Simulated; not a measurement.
Computed with an electronic-structure code on PBE0-D4/def2-TZVP structures; ΔE is electronic, products minus reactants. CCSD(T)/CBS is the MP2 limit (def2-TZVPP, def2-QZVPP) plus CCSD(T) − MP2 in def2-TZVPP, frozen cores. DFT in def2-TZVPP. One conformer a species, not always the lowest.

Reaction (cleavage of the Al–Si bond): `CC[SiH2][AlH2]` + tert-butanol → `CC(C)(C)[O][AlH2]` + `CC[SiH3]`

CCSD(T)/CBS gives -140.1 kJ/mol.

**Question.** Another level gave -141.6 kJ/mol. Which?
A. PBE0/def2-TZVPP
B. CCSD/def2-TZVPP
C. ωB97M-V/def2-TZVPP
D. HF/def2-TZVPP

**Answer.** B. CCSD/def2-TZVPP -141.6, PBE0 -122.1, ωB97M-V -145.7, HF/def2-TZVPP -152.3 kJ/mol.

Largest T1 diagnostic among the species: 0.011.

From PBE to PBE0 (25 % exact exchange), in def2-TZVPP and without D4, ΔE moves by −3.3 kJ/mol. The D4 term adds −3.6 kJ/mol with B3LYP and −2.0 kJ/mol with PBE0; it sums over pairs of atoms, weighted by their polarisabilities, and B3LYP, whose exchange is more repulsive, gets the larger term.

B3LYP here is the variant with VWN-RPA as its local correlation; programs differ in this.

CCSD(T)/CBS has its own doubt, a few kJ/mol and more with outer-core shells, so smaller differences from it don't rank the levels.

Wall times of runs on species here (11 to 17 atoms): PBE0-D4/def2-TZVPP single point (4 runs), 2.4 to 11 s each on 2 to 4 threads, plus one NVIDIA H100 GPU for one of the runs; PBE0-D4/def2-TZVP vibrational analysis, 1.7 min on 2 threads. The processor was Arm Neoverse V1 (where recorded). Some hosts and some GPUs were shared, and the program was a development build.
